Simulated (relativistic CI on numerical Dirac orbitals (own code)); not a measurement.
**Sensitivity of the levels of Ac⁴⁰⁺ to α and to the nuclear radius**

Computed by Dirac-Coulomb-Breit CI, separate exchange-only KLI orbitals for each configuration, derivatives by finite differences, unscaled Slater integrals, QED left out (own radial code, finite nucleus).

Configurations in the expansion (outside the closed core [Ar] 3d10 4p6 4d10): 4s2 4f3, 4s2 4f2 5s, 4s2 4f2 5p, 4s2 4f 5s2, 4s 4f4, 4s2 4f 5s 5p, 4s2 4f2 5d, 4s2 4f 5p2. Levels of other configurations are missing.

With x = (α/α₀)² − 1 an excitation energy changes as ω = ω₀ + qx; K = 2q/ω₀ is the relative enhancement. Terms are leading LS components, so labels can repeat. The field-shift factor is F = δν/δ⟨r²⟩ for the transition from the lowest level.

Lowest level 4s2 4f3 4I°_9/2.

```csv
Level,ω₀ (cm⁻¹),q (cm⁻¹),K,F (GHz/fm²)
4s2 4f3 4F°_3/2,59279.3,2250,0.0759,1.17
4s2 4f3 4I°_11/2,80424.3,86260,2.15,7.39
4s2 4f3 4G°_5/2,92956.1,10380,0.223,2.38
4s2 4f3 2G°_9/2,113689.1,81250,1.43,7.64
4s2 4f3 4I°_13/2,124711.4,100900,1.62,9.24
4s2 4f3 4F°_5/2,134649.0,85940,1.28,8.3
4s2 4f3 4S°_3/2,135799.2,87570,1.29,8.41
4s2 4f3 2G°_7/2,136887.5,86300,1.26,8.4
4s2 4f3 2K°_15/2,153220.3,100000,1.31,9.74
4s2 4f3 4G°_7/2,160653.0,93570,1.16,9.31
4s2 4f3 2H°_11/2,180818.6,94600,1.05,9.8
4s2 4f3 4D°_1/2,181721.9,87520,0.963,9.28
4s2 4f3 4D°_3/2,183634.3,87300,0.951,9.29
```

At this charge energies of transitions that change n are usually good to better than 1 %, and those within a shell (Δn = 0) to a few per cent. Terms inside the open d or f shell come out 10 to 20 % too wide with unscaled integrals.
